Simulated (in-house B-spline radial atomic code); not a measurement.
Inner levels of tennessine as electrons are removed. A shift is the extra binding of the orbital against the neutral atom ([Rn] 5f14 6d10 7s2 7p5). Computed with a radial B-spline atomic code at the basis-set limit: non-relativistic Hartree-Fock, average of the configuration, point nuclei.

For ions that NIST doesn't list, the configuration is carried over from the isoelectronic series.

This level leaves out relativity, spin-orbit splitting included, which matters for heavy ions.

```
   ion  configuration  shift of 1s (eV)  radius of 1s (bohr)  Σ<r²> (bohr²)  change of density at nucleus (bohr⁻³)
Ts109+   [He] 2s2 2p4           13745.9             0.012885       0.016213                               -32996.7
Ts110+   [He] 2s2 2p3                 ?                    ?              ?                                      ?
Ts111+   [He] 2s2 2p2                 ?                    ?              ?                                      ?
Ts112+   [He] 2s2 2p1           15911.9              0.01287      0.0090568                               -29597.1
Ts113+       [He] 2s2             16642             0.012865      0.0067403                                 -28447
Ts114+       [He] 2s1             17266             0.012864      0.0035756                               -89538.4
Ts115+            1s2           17892.6             0.012862     0.00044131                                -151284
Ts116+            1s1           19877.9             0.012821     0.00021915                                -655287
```

(1) Fill in the row of Ts110+.

(2) Fill in the row of Ts111+.

Results:

(1) shift of 1s (eV): 14463.8; radius of 1s (bohr): 0.01288; Σ<r²> (bohr²): 0.013793; change of density at nucleus (bohr⁻³): -31871.9.

(2) shift of 1s (eV): 15185.8; radius of 1s (bohr): 0.012875; Σ<r²> (bohr²): 0.011407; change of density at nucleus (bohr⁻³): -30738.7.

Time and hardware: 9 timed runs behind this took 0.02 to 0.22 s of wall time each (median 0.03 s), on one thread (processor not recorded).
